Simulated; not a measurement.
Gas-phase electronic energies from the program, PBE0-D4/def2-TZVP geometries. CCSD(T)/CBS adds triple-zeta CCSD(T) − MP2 to the extrapolated MP2 energy (def2 sets, frozen cores). This one scheme is used for every species. Functionals use def2-TZVPP. One conformer a species, not always the lowest.

Reaction (formal exchange of groups at the Si–Si bond): `O[SiH](F)[SiH](Cl)Cl` + `BC` → `BC[SiH](O)F` + dichlorosilane

| level | ΔE (kcal/mol) |
| --- | --- |
| CAM-B3LYP-D4 | -8.0 |
| r2SCAN | -8.1 |
| SCS-MP2/def2-TZVPP | -10.4 |
| CCSD/def2-TZVPP | -9.8 |

Question: What does CCSD(T)/CBS give? (Estimate.)

Answer: Computed: -8.9 kcal/mol. The listed levels differ from it by 0.9, 0.8, -1.5, -0.9 kcal/mol.

Largest T1 diagnostic among the species: 0.012.

The D4 term adds +1.1 kcal/mol with B3LYP and +0.7 kcal/mol with PBE0; it sums over pairs of atoms, weighted by their polarisabilities, and B3LYP, whose exchange is more repulsive, gets the larger term. At CCSD(T), def2-SVP lies −0.9 kcal/mol from the extrapolated value and def2-TZVPP −0.7 kcal/mol. From r2SCAN to r2SCAN0 (25 % exact exchange), in def2-TZVPP and without D4, ΔE moves by −0.8 kcal/mol.

B3LYP here is the variant with VWN-RPA as its local correlation; programs differ in this.

CCSD(T)/CBS has its own doubt, a few kJ/mol and more with outer-core shells, so smaller differences from it don't rank the levels.

Wall times of runs on species here (5 to 11 atoms): PBE0-D4/def2-TZVPP single point (4 runs), 1.3 to 4.7 s each; CCSD(T)/def2-SVP single point (4 runs), 0.55 to 8 s each; PBE0-D4/def2-TZVP relaxation (4 runs), 9 to 54 s each; CCSD(T)/def2-TZVPP single point (4 runs), 7 s to 4.3 min each. They ran on 2 to 4 threads of Arm Neoverse V1 (where recorded). Some hosts were shared, so the times are rough. The program was a development build.
